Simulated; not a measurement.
A CCSD(T) single point on C2H3ClFSi (`C=C[Si](F)Cl`) radical.

```yaml
crystal:
  periodic: [false, false, false]
  atoms:
    - {symbol: C, position_ang: [0.256212, 0.431092, 1.230476]}
    - {symbol: C, position_ang: [0.207132, -0.561220, 0.344086]}
    - {symbol: Si, position_ang: [-0.713273, -0.463527, -1.253159]}
    - {symbol: F, position_ang: [0.157259, -1.154200, -2.402867]}
    - {symbol: Cl, position_ang: [-1.045745, 1.491598, -1.780026]}
    - {symbol: H, position_ang: [-0.197681, 1.397334, 1.033505]}
    - {symbol: H, position_ang: [0.762316, 0.319644, 2.184882]}
    - {symbol: H, position_ang: [0.666079, -1.518020, 0.587105]}
basis:
  gaussian: {orbitals: def2-SVP}
magnetization: {spin_polarized: true, initial_magnetization: 1}
correlation: {method: ccsd_t}
scf: {omitted_lower_state_checks: [cluster_reference]}
```

```sh
$ dft run in.yaml --threads 4 --pin off --events-out ev --progress --plain --max-ram 10444MiB
```

The program prints (abridged):

```
Functional definition: HF
900 factors; integrals over basis functions are off by at most 1.3e-3 eV
mean field evaluation 1: about -25168.1201 eV, gradient 2.3e1 eV
mean field evaluation 2: about -25168.1254 eV, gradient 2.3e1 eV
mean field evaluation 4: about -25171.3341 eV, gradient 2.8e0 eV
mean field evaluation 8: about -25171.4579 eV, gradient 2.5e-1 eV
mean field evaluation 16: about -25171.4737 eV, gradient 2.6e-2 eV
mean field evaluation 32: about -25171.4737 eV, gradient 3.9e-6 eV
mean field -25171.47373653 eV, -925.0345979797 hartree, gradient 3.9e-6 eV, S^2 0.836810; 2 other end points of the search recorded, 0 dependent functions left out
13 core orbitals not correlated: weight in the atoms' cores, before any rotation towards them, 1.000 or more for the frozen orbitals, at most 0.000 for the correlated occupied ones
reference -25171.47373653 eV, -925.0345979797 hartree; 15, 14 occupied and 65, 66 virtual orbitals, 900 factors
second order -17.56328503 eV of doubles, -0.00000000 eV of singles
cycle   1  -18.19674025 eV  change   -6.3e-1 eV  update   1.0e-1
cycle   2  -18.65408260 eV  change   -4.6e-1 eV  update   4.0e-2
cycle   3  -18.81049223 eV  change   -1.6e-1 eV  update   2.7e-2
cycle   4  -18.82546574 eV  change   -1.5e-2 eV  update   1.4e-2
cycle   5  -18.82498101 eV  change    4.8e-4 eV  update   7.2e-3
cycle   6  -18.82843290 eV  change   -3.5e-3 eV  update   2.8e-3
cycle   7  -18.82956097 eV  change   -1.1e-3 eV  update   1.1e-3
cycle   8  -18.82963495 eV  change   -7.4e-5 eV  update   4.4e-4
cycle   9  -18.82962177 eV  change    1.3e-5 eV  update   2.1e-4
cycle  10  -18.82954893 eV  change    7.3e-5 eV  update   1.1e-4
cycle  11  -18.82958040 eV  change   -3.1e-5 eV  update   6.0e-5
cycle  12  -18.82961025 eV  change   -3.0e-5 eV  update   2.5e-5
cycle  13  -18.82962546 eV  change   -1.5e-5 eV  update   1.2e-5
perturbative correction -0.51533211 eV, -0.0189381057 hartree
Total energy: -25190.81869410 eV, -925.7455120578 hartree
Checks for a lower state left out: cluster_reference
```

Hardware: 4 threads of an Intel Xeon Platinum 8488C on a shared host. Wall time 11 s, peak host memory 0.67 GiB.

Correlation energy per correlated electron: -0.667 eV. T1 diagnostic: 0.0231.
